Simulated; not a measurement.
Basis-set extrapolation for C₂H₂F₄O (`FCOC(F)(F)F`) (PBE0-D4/def2-TZVP geometry, frozen core). Multiplicity 1, RHF reference.

```csv
,def2-TZVPP,def2-QZVPP
HF,-549.773702,-549.797534
MP2 correlation,-1.541696,-1.678932
CCSD(T) correlation,-1.604866,not run
```

Energies in hartree. Use E(X) = E(∞) + A·exp(−7.88·√X) for Hartree–Fock and E(X) = E(∞) + B·X^(−2.97) for correlation, with X = 3 and 4, and add CCSD(T) minus MP2 of the smaller set to the MP2 limit.

What is the CCSD(T) energy at the basis-set limit?

HF limit: -549.797534 + (-0.023832) × 0.13774 = -549.80082. MP2 limit: -1.678932 + (-0.137236) × 0.74074 = -1.78059. Higher-order term: -1.604866 − (-1.541696) = -0.06317. Total: -551.64458 hartree, 7.24 eV below CCSD(T)/def2-TZVPP.

Wall times of runs on this molecule (9 atoms): PBE0-D4/def2-TZVPP single point, 1.2 s; CCSD(T)/def2-TZVPP single point, 1.7 min. They ran on 4 threads of AMD EPYC 9R45. The hosts were shared with other jobs. The program was a development build.
